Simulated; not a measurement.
Values are calculated unless marked as measured or tabulated.
Q: The mean radii <r> (bohr) of the occupied orbitals of an atom or ion are listed with their occupations. Level of theory: scalar-relativistic Kohn-Sham, LDA (Slater exchange, Perdew-Wang correlation), spin-polarised, spherical densities, finite nucleus; Fermi nuclear charge, rms radius of each element as measured or else 0.836 A^(1/3) + 0.57 fm (a radial shooting solver on a logarithmic mesh with Libxc functionals).

| orbital | occ. | <r> |
|---|---|---|
| 1s down | 1 | 0.01302 |
| 1s up | 1 | 0.01302 |
| 2s up | 1 | 0.05463 |
| 2s down | 1 | 0.05463 |
| 2p up | 3 | 0.05133 |
| 2p down | 3 | 0.05133 |
| 3s up | 1 | 0.1410 |
| 3s down | 1 | 0.1410 |
| 3p up | 3 | 0.1459 |
| 3p down | 3 | 0.1459 |
| 3d up | 5 | 0.1329 |
| 3d down | 5 | 0.1329 |
| 4s up | 1 | 0.3043 |
| 4s down | 1 | 0.3043 |
| 4p up | 3 | 0.3291 |
| 4p down | 3 | 0.3291 |
| 4d up | 5 | 0.3408 |
| 4d down | 5 | 0.3407 |
| 4f up | 7 | 0.3339 |
| 4f down | 7 | 0.3338 |
| 5s up | 1 | 0.6264 |
| 5s down | 1 | 0.6251 |
| 5p up | 3 | 0.7067 |
| 5p down | 3 | 0.7049 |
| 5d up | 5 | 0.8236 |
| 5d down | 5 | 0.8215 |
| 6s up | 1 | 1.364 |
| 6s down | 1 | 1.376 |
| 6p up | 3 | 1.670 |
| 6p down | 3 | 1.697 |
| 5f up | 6 | 1.232 |

Name the element and its charge. Open shells, if any, are filled with parallel spins first.

A: Z = 95, americium, charge +3: Am3+ in [Rn] 5f6. The 1s radius gives Z: for a bare nucleus <r> = (2 gamma + 1)/(2Z) with gamma = sqrt(1 - (Z/c)^2), 0.01285 bohr for Z = 95, and screening makes it slightly larger (0.01302 here). The occupations add up to 92, and the charge is Z minus that.

Timing: the run behind this took 0.34 s on one thread (processor not recorded).
